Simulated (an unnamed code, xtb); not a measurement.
C2H5N3Si: which of two isomers lies lower

We compare I, `[SiH3]n1cnnc1`, a singlet, with II, `[SiH3]n1nccn1`, a singlet. Both are isolated molecules in the gas phase, relaxed with B3LYP-D3(BJ)/def2-SVP.

I (Å):

```csv
atom,x (Å),y (Å),z (Å)
C,-0.8706,0.3143,-0.8244
C,-2.7555,-0.7196,-0.6556
N,-1.4286,-0.8292,-0.2843
N,-1.7663,1.0322,-1.4462
N,-2.9693,0.3723,-1.3385
Si,-0.6209,-2.1574,0.5953
H,-1.6235,-2.7226,1.5324
H,0.5313,-1.5552,1.3111
H,-0.1554,-3.1984,-0.3576
H,0.1845,0.5669,-0.7229
H,-3.5106,-1.4597,-0.3921
```

II (Å):

```yaml
atoms:
  - { symbol: C, position_ang: [-1.8806, 0.5474, -1.2560] }
  - { symbol: C, position_ang: [-2.9712, -0.3086, -0.9751] }
  - { symbol: N, position_ang: [-1.2312, -1.0552, -0.0546] }
  - { symbol: N, position_ang: [-0.7976, 0.0521, -0.6684] }
  - { symbol: N, position_ang: [-2.5343, -1.3109, -0.2212] }
  - { symbol: Si, position_ang: [-0.1130, -2.1850, 0.7808] }
  - { symbol: H, position_ang: [-0.9311, -2.9438, 1.7551] }
  - { symbol: H, position_ang: [0.9240, -1.3577, 1.4414] }
  - { symbol: H, position_ang: [0.4987, -3.0933, -0.2238] }
  - { symbol: H, position_ang: [-1.8426, 1.4681, -1.8350] }
  - { symbol: H, position_ang: [-4.0147, -0.2364, -1.2753] }
```

Quicker runs give these differences E(II) − E(I): GFN2-xTB +48.7 kJ/mol; HF/STO-3G +15.4 kJ/mol (at GFN2-xTB geometries); r2SCAN-D4/def2-SVP +19.2 kJ/mol (at GFN2-xTB geometries).

**Question.** Estimate E(II) − E(I) at the level CCSD(T)/def2-SVP + ΔMP2/def2-TZVPP.

**Answer.** Calculated at CCSD(T)/def2-SVP + ΔMP2/def2-TZVPP: E(II) − E(I) = +31.6 kJ/mol, so structure I lies lower.

The same difference at several levels:

```csv
level,geometry,E(II) − E(I) (kJ/mol),departure from the last row (kJ/mol),"job, with rough time for the two"
GFN2-xTB,GFN2-xTB,+48.7,+17.1,optimisation
HF/STO-3G,GFN2-xTB,+15.4,−16.2,"single point, 0.32 s"
r2SCAN-D4/def2-SVP,GFN2-xTB,+19.2,−12.4,"single point, 4.1 s"
B3LYP-D3(BJ)/def2-SVP,B3LYP-D3(BJ)/def2-SVP,+22.4,−9.1,"optimisation, 26 s"
HF/def2-SVP,B3LYP-D3(BJ)/def2-SVP,+44.5,+13.0,part of the CCSD(T) run
MP2/def2-SVP,B3LYP-D3(BJ)/def2-SVP,+17.5,−14.1,part of the CCSD(T) run
CCSD(T)/def2-SVP,B3LYP-D3(BJ)/def2-SVP,+27.1,−4.4,single point
CCSD(T)/def2-SVP + ΔMP2/def2-TZVPP,B3LYP-D3(BJ)/def2-SVP,+31.6,,"single point, 35 s"
```

As drawn, II has 1 N∷N, 1 C∷C in place of 2 C∷N (∷ is an aromatic bond).

None of the levels shown reverses the order. The largest departure from CCSD(T)/def2-SVP + ΔMP2/def2-TZVPP is that of GFN2-xTB, 17.1 kJ/mol. A small imaginary or near-zero mode remains, so no thermal terms are given. The last row adds to CCSD(T) the change of the MP2 difference between the two basis sets, here +4.4 kJ/mol.

The correlated steps freeze 10 core orbitals. Run with the unnamed code, xtb 6.7.1; the last row on 2 threads of Arm Neoverse V2 on a shared host.
